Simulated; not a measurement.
The cluster Si3C5, 8 atoms. Hardware: 4 threads of Arm Neoverse V1 on a shared host.

Correlated methods freeze 20 core orbitals.

Problem. How many basis functions does each of these runs have, and roughly what does it cost? CCSD(T)/def2-SVP, charge 0 triplet, energy, from earlier orbitals; r2SCAN-D4/def2-TZVP, charge 0 unrestricted singlet, energy, from earlier orbitals; PBE-D4/def2-SVP, charge 0 singlet, relaxation, 5 steps; r2SCAN-D4/def2-TZVPD, charge 0 singlet, energy, from earlier orbitals; PBE0-D4/def2-SVP, charge 0 singlet, energy, from earlier orbitals; PBE-D4/def2-TZVPD, charge -1 doublet, energy, from earlier orbitals; PBE-D4/def2-SVP, charge 0 quintet, relaxation, 29 steps; PBE0-D4/def2-TZVPD, charge -1 doublet at the geometry of the charge 0 singlet, energy; MP2/def2-TZVP, charge 0 quintet, energy, from earlier orbitals; PBE0-D4/def2-TZVP, charge 0 quintet, energy, from earlier orbitals; PBE0-D4/def2-TZVP, charge 0 unrestricted singlet, energy, from earlier orbitals; CCSD(T)/def2-SVP, charge 0 singlet, energy, from earlier orbitals.

Solution. Other jobs shared the machine, so times can vary by a factor of up to 3. A dash marks memory too small to be measured apart from the calling script's.

```json
{"run": "PBE0-D4/def2-SVP, charge 0 singlet, energy, from earlier orbitals", "functions": "124", "fitting or Cholesky vectors": "1235", "wall time": "2 s", "peak host memory (GiB)": "–"}
{"run": "PBE-D4/def2-SVP, charge 0 singlet, relaxation, 5 steps", "functions": "124", "fitting or Cholesky vectors": "1378", "wall time": "5.5 s", "peak host memory (GiB)": "–"}
{"run": "CCSD(T)/def2-SVP, charge 0 singlet, energy, from earlier orbitals", "functions": "124", "fitting or Cholesky vectors": "1235", "wall time": "8.5 s", "peak host memory (GiB)": "–"}
{"run": "r2SCAN-D4/def2-TZVPD, charge 0 singlet, energy, from earlier orbitals", "functions": "314", "fitting or Cholesky vectors": "1695", "wall time": "12 s", "peak host memory (GiB)": "–"}
{"run": "PBE-D4/def2-TZVPD, charge -1 doublet, energy, from earlier orbitals", "functions": "314", "fitting or Cholesky vectors": "1695", "wall time": "13 s", "peak host memory (GiB)": "0.68"}
{"run": "PBE0-D4/def2-TZVP, charge 0 unrestricted singlet, energy, from earlier orbitals", "functions": "266", "fitting or Cholesky vectors": "1704", "wall time": "14 s", "peak host memory (GiB)": "1.3"}
{"run": "PBE0-D4/def2-TZVP, charge 0 quintet, energy, from earlier orbitals", "functions": "266", "fitting or Cholesky vectors": "1704", "wall time": "16 s", "peak host memory (GiB)": "1.3"}
{"run": "MP2/def2-TZVP, charge 0 quintet, energy, from earlier orbitals", "functions": "266", "fitting or Cholesky vectors": "1651", "wall time": "16 s", "peak host memory (GiB)": "1.1"}
{"run": "r2SCAN-D4/def2-TZVP, charge 0 unrestricted singlet, energy, from earlier orbitals", "functions": "266", "fitting or Cholesky vectors": "1656", "wall time": "17 s", "peak host memory (GiB)": "–"}
{"run": "CCSD(T)/def2-SVP, charge 0 triplet, energy, from earlier orbitals", "functions": "124", "fitting or Cholesky vectors": "1236", "wall time": "45 s", "peak host memory (GiB)": "1.4"}
{"run": "PBE0-D4/def2-TZVPD, charge -1 doublet at the geometry of the charge 0 singlet, energy", "functions": "314", "fitting or Cholesky vectors": "1758", "wall time": "52 s", "peak host memory (GiB)": "2.2"}
{"run": "PBE-D4/def2-SVP, charge 0 quintet, relaxation, 29 steps", "functions": "124", "fitting or Cholesky vectors": "1378", "wall time": "63 s", "peak host memory (GiB)": "–"}
```
